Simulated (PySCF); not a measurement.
All of these have the formula C4H8NPSi. Computed with PySCF, TDDFT CAM-B3LYP/def2-SVPD, vertical, gas phase, core orbitals frozen in the response. Geometries: GFN2-xTB; one conformer of each isolated species. Triplets are in the Tamm–Dancoff approximation.

A. `CC#C/C=N\[SiH2]P`
B. `Cn1ccpc1[SiH3]`
C. `N#C[C@H]1C[Si@H](P)C1`

Lowest singlet levels (six at most, fewer where fewer were computed) with oscillator strengths:

1. 5.25 eV (f 0.192); 5.65 eV (f 0.020); 5.87 eV (f 0.000); 5.94 eV (f 0.013); 6.38 eV (f 0.027); 6.43 eV (f 0.232); T1 3.41 eV
2. 6.36 eV (f 0.001); 6.92 eV (f 0.009); 6.96 eV (f 0.024); 7.20 eV (f 0.288); 7.32 eV (f 0.023); 7.42 eV (f 0.086); T1 5.77 eV
3. 3.75 eV (f 0.001); 4.90 eV (f 0.007); 5.15 eV (f 0.420); 5.88 eV (f 0.054); 6.28 eV (f 0.004); 6.62 eV (f 0.011); T1 3.21 eV

Problem. Match each spectrum to its molecule.

Solution. 1 = B, 2 = C, 3 = A.
- A: S1 at 3.75 eV, HOMO-1→LUMO (96%); Löwdin shares by element: HOMO phosphorus 53%, silicon 9%, nitrogen 9%, carbon 6% or more (atoms not listed hold the other 24%); LUMO carbon 53% or more, nitrogen 26% (atoms not listed hold the other 21%); HOMO -8.26 and LUMO -0.61 eV.
- B: S1 at 5.25 eV, HOMO→LUMO (92%); Löwdin shares by element: HOMO carbon 40% or more, phosphorus 31%, nitrogen 11% (atoms not listed hold the other 17%); LUMO phosphorus 32%, carbon 32% or more, nitrogen 14% (atoms not listed hold the other 21%); HOMO -7.52 and LUMO 0.52 eV.
- C: S1 at 6.36 eV, HOMO→LUMO (82%), HOMO→LUMO+4 (9%); Löwdin shares by element: HOMO phosphorus 63%, silicon 16%, hydrogen 13% or more; LUMO silicon 24%, carbon 20% or more, phosphorus 14% (atoms not listed hold the other 42%); HOMO -9.21 and LUMO 0.59 eV; point group Cs.

Cost: 3 timed runs behind this (TDDFT CAM-B3LYP/def2-SVPD; inputs of 15 atoms) took 50 to 83 s of wall time each, on one thread of Arm Neoverse N1 or Arm Neoverse V1. The hosts were shared with other jobs, which can slow a run.
